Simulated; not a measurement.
Reactions of CH$_{6}$SeSi (`[SiH3]C[SeH]`).

Computed with an electronic-structure code on PBE0-D4/def2-TZVP structures; ΔE is electronic, products minus reactants. CBS: MP2 limit from def2 TZ/QZ plus the TZ coupled-cluster correction, frozen cores. This one scheme is used for every species. Functionals use def2-TZVPP. For Se outer-core shells are correlated without core-valence functions, which leaves a few kJ/mol of doubt a bond. Scalar relativity is left out up to krypton. One conformer a species, not always the lowest.

| reaction | ωB97X-V (kJ/mol) | CCSD(T)/CBS(def2) (kJ/mol) |
| --- | --- | --- |
| `[SiH3]C[SeH]` + `[OH][AlH][OH]` → `[OH][Al]([OH])[SeH]` + `C[SiH3]` | -161 | -164 |
| `[SiH3]C[SeH]` + H₂ → `C[SeH]` + SiH₄ | -27 | -21 |
| `[SiH3]C[SeH]` + `O[SiH2]S` → `[SiH3]O[SiH2]S` + `C[SeH]` | -105 | -104 |
| `[SiH3]C[SeH]` + CH₃OH → `COC[SeH]` + SiH₄ | 57 | 65 |
| `[SiH3]C[SeH]` + H₂Se → `[SeH][SeH]` + `C[SiH3]` | -51 | -47 |
| `[SiH3]C[SeH]` + `B[SiH2]COC` → `B[SiH2]C[SiH3]` + `COC[SeH]` | -32 | -33 |
| `[SiH3]C[SeH]` + `CC(O)(F)[SeH]` → `OC(F)([SiH3])[SeH]` + `CC[SeH]` | 52 | 52 |
| `[SiH3]C[SeH]` + `BCS` → `BCSC[SiH3]` + H₂Se | -4 | -3 |
| `[SiH3]C[SeH]` + `B1CN1` → `[SiH3]N1BC1` + `C[SeH]` | -72 | -72 |
| `[SiH3]C[SeH]` → `C[SeH]` + `[SiH2]` | 242 | 235 |

Largest T1 diagnostic: 0.014, for `[SiH2]`.

Wall times of runs on species here (2 to 14 atoms): PBE0-D4/def2-TZVPP single point (23 runs), 0.05 to 4.7 s each; PBE0-D4/def2-TZVP vibrational analysis (18 runs), 0.15 s to 2.7 min each. They ran on 2 to 4 threads of various AMD EPYC, Arm Neoverse and Intel Xeon processors (where recorded). Some hosts were shared, so the times are rough. The program was a development build.
